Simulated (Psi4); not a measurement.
F, charge -1, singlet (a gas-phase anion, which may not be bound at this level); HF/cc-pVDZ run with Psi4.

A correct input:

The Psi4 input:
```
memory 2 GB

molecule {
-1 1
  F     0.00000000    0.00000000    0.00000000
}

set basis cc-pvdz

energy('scf')
print_variables()
```

It converges to -99.36602 Eh.

Edit:
```diff
-set basis cc-pvdz
+set basis c-pvdz
```

**Question.** Predict the outcome of the edited job.

**Answer.** The basis name is misspelt as c-pvdz. The program stops before any SCF cycle: `psi4.driver.qcdb.exceptions.BasisSetNotFound: BasisSet::construct: Unable to find a basis set for atom 1 for key BASIS among:`.

Edit:
```diff
 set basis cc-pvdz
+set maxiter 3
```

**Question.** Predict the outcome of the edited job.

**Answer.** maxiter is too small. The run doesn't converge: `Could not converge SCF iterations in 3 iterations.`.

Edit:
```diff
 molecule {
--1 1
+-1 3
 set basis cc-pvdz
+set reference uhf
```

**Question.** What happens when this is run?

**Answer.** The multiplicity was typed as 3. The run ends without an error, but with the wrong result: -98.09991 Eh against -99.36602 Eh for the correct input (794.5 kcal/mol).
